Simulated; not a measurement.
Values are calculated unless marked as measured or tabulated.
Species: S3+. Configuration: [Ne] 3s1 3p1 4p1 (not the ground configuration). Code: a radial shooting solver on a logarithmic mesh with Libxc functionals. Model: non-relativistic Kohn-Sham, TPSS, spin-polarised, spherical densities, point nucleus; open shells are filled with parallel spins first; meta-GGA in the generalised Kohn-Sham scheme.

Local quantities along the radius. ELF = 1/(1 + alpha^2) is the electron localisation function; alpha = (tau - tau_W)/tau_unif compares the Pauli kinetic energy density with that of the uniform gas (summed over spins); r v_xc is r times the local exchange-correlation potential of spin up (hartree bohr, multiplicative part alone); 4 pi r^2 rho is in e/bohr; s = |grad rho|/(2 (3 pi^2)^(1/3) rho^(4/3)) is the reduced gradient.

r (bohr),ELF,alpha,r v_xc,4 pi r^2 rho,s
0.005999,1.000,0.01088,-0.2145,0.9962,0.3972
0.006873,1.000,0.01130,-0.2223,1.272,0.4009
0.007812,1.000,0.01177,-0.2305,1.594,0.4048
0.008878,1.000,0.01233,-0.2397,1.990,0.4093
0.01009,1.000,0.01300,-0.2498,2.473,0.4145
0.01156,1.000,0.01385,-0.2617,3.097,0.4209
0.01314,1.000,0.01484,-0.2741,3.804,0.4278
0.01493,1.000,0.01605,-0.2877,4.641,0.4358
0.01711,1.000,0.01765,-0.3035,5.683,0.4456
0.01945,1.000,0.01956,-0.3196,6.814,0.4563
0.0221,1.000,0.02198,-0.3370,8.089,0.4688
0.02512,0.999,0.02510,-0.3556,9.494,0.4833
0.02878,0.999,0.02950,-0.3765,11.10,0.5013
0.03271,0.999,0.03508,-0.3973,12.66,0.5212
0.03717,0.998,0.04274,-0.4190,14.20,0.5444
0.04225,0.997,0.05348,-0.4414,15.64,0.5716
0.04841,0.995,0.07012,-0.4657,16.93,0.6055
0.05502,0.991,0.09363,-0.4885,17.82,0.6427
0.06253,0.983,0.1296,-0.5109,18.28,0.6853
0.07107,0.967,0.1861,-0.5318,18.24,0.7331
0.08142,0.925,0.2843,-0.5503,17.64,0.7873
0.09254,0.840,0.4365,-0.5612,16.61,0.8358
0.1052,0.685,0.6783,-0.5615,15.29,0.8700
0.1205,0.471,1.059,-0.5463,13.83,0.8683
0.1369,0.311,1.490,-0.5146,12.68,0.8053
0.1557,0.233,1.815,-0.4806,12.04,0.6737
0.1769,0.232,1.820,-0.5086,12.07,0.5072
0.2027,0.312,1.486,-0.5935,12.89,0.3630
0.2304,0.458,1.087,-0.6851,14.22,0.2988
0.2618,0.624,0.7759,-0.7965,15.73,0.2992
0.2976,0.749,0.5790,-0.9111,16.97,0.3424
0.3409,0.824,0.4618,-0.9359,17.50,0.4158
0.3875,0.857,0.4081,-0.8916,16.95,0.5022
0.4404,0.866,0.3941,-0.8625,15.35,0.6071
0.5045,0.847,0.4250,-0.8536,12.74,0.7461
0.5734,0.784,0.5243,-0.8350,9.857,0.9106
0.6517,0.626,0.7724,-0.7743,7.055,1.105
0.7407,0.361,1.330,-0.6839,4.757,1.284
0.8486,0.169,2.218,-0.5323,3.125,1.310
0.9645,0.158,2.307,-0.5613,2.332,1.050
1.096,0.330,1.426,-0.7611,2.034,0.7430
1.246,0.635,0.7589,-0.9603,1.927,0.6828
1.427,0.787,0.5203,-0.7656,1.753,0.8412
1.622,0.758,0.5652,-0.7806,1.450,1.122
1.844,0.514,0.9733,-0.7311,1.055,1.498
2.096,0.151,2.371,-0.6077,0.6911,1.817
2.401,0.034,5.362,-0.4434,0.4526,1.611
2.729,0.034,5.304,-0.3849,0.3871,0.7508
3.101,0.124,2.653,-0.6597,0.4108,0.4849
3.553,0.357,1.341,-0.8573,0.4188,0.8351
4.038,0.462,1.080,-0.7361,0.3526,1.412
4.59,0.416,1.185,-0.5195,0.2345,2.241
5.217,0.279,1.609,-0.4230,0.1241,3.397
5.977,0.122,2.688,-0.4530,0.04935,5.534
6.793,0.035,5.253,-0.4039,0.01582,9.511
7.72,0.006,12.61,-0.2849,0.003737,17.83
8.775,0.001,37.94,-0.1688,0.0006299,36.78

On this mesh the ELF has minima near r = 0.18, 0.96, 2.4 bohr, which separate the shells, and maxima near 0.44 (0.87), 1.4 (0.79), 4.0 (0.46).

The run behind this took 0.17 s on one thread (processor not recorded).
